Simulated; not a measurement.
Reactions of `C=CN[SiH3]`.

Calculated with an electronic-structure code (gas phase, PBE0-D4/def2-TZVP geometries, no zero-point term in ΔE). CCSD(T)/CBS adds triple-zeta CCSD(T) − MP2 to the extrapolated MP2 energy (def2 sets, frozen cores). This one scheme is used for every species. Double bonds are as drawn, so ΔE can hold a change between cis and trans. Functionals use def2-TZVPP. For Ge outer-core shells are correlated without core-valence functions, which leaves a few kJ/mol of doubt a bond. Scalar relativity is left out up to krypton. Each species was taken in one conformer, which may not be the lowest.

| reaction | r2SCAN-D4 (kJ/mol) |
| --- | --- |
| `C=CN[SiH3]` + `[BH2][GeH2][CH3]` → `[BH2][GeH2][SiH3]` + `C=CNC` | 70 |
| `C=CN[SiH3]` + `[GeH3][SiH2][GeH3]` → `[SiH3][SiH2][GeH3]` + `C=C[NH][GeH3]` | 59 |
| `C=CN[SiH3]` + `[CH3][GeH2][CH2]S` → `C=CN[SiH2]S` + `[CH3][GeH2][CH3]` | -130 |
| `C=CN[SiH3]` → `C=N[SiH2]C` | -16 |
| `C=CN[SiH3]` → `N=CC[SiH3]` | 45 |
| `C=CN[SiH3]` + `OC1=NC[SiH]1[AlH2]` → `C=CN[SiH2][AlH2]` + `OC1=NC[SiH2]1` | -55 |
| `C=CN[SiH3]` → `CC[Si]N` | -15 |
| `C=CN[SiH3]` → `C1C[SiH2]N1` | -5 |
| `C=CN[SiH3]` + `B/C=C(\F)Cl` → `F/C(Cl)=C\[SiH3]` + `BNC=C` | -69 |
| `C=CN[SiH3]` → `CN1C[SiH2]1` | 102 |

(1) Give the CCSD(T)/CBS values in the same order. (Estimate.)

Largest T1 diagnostic: 0.016, for `C=CN[SiH2][AlH2]`.

## Answers

(1) The calculation gave: 80, 60, -125, -19, 43, -43, -25, -9, -74, 107 kJ/mol.

Wall-clock times of runs on species here (8 to 13 atoms): PBE0-D4/def2-TZVPP single point (21 runs), 1.3 to 5.5 s each on 2 to 4 threads; PBE0-D4/def2-TZVP vibrational analysis (16 runs), 56 s to 4.2 min each on 2 to 4 threads, plus one NVIDIA H100 GPU for one of the runs. They ran on various AMD EPYC, Arm Neoverse and Intel Xeon processors (where recorded). Some hosts and some GPUs were shared, so the times are rough. The program was a development build.
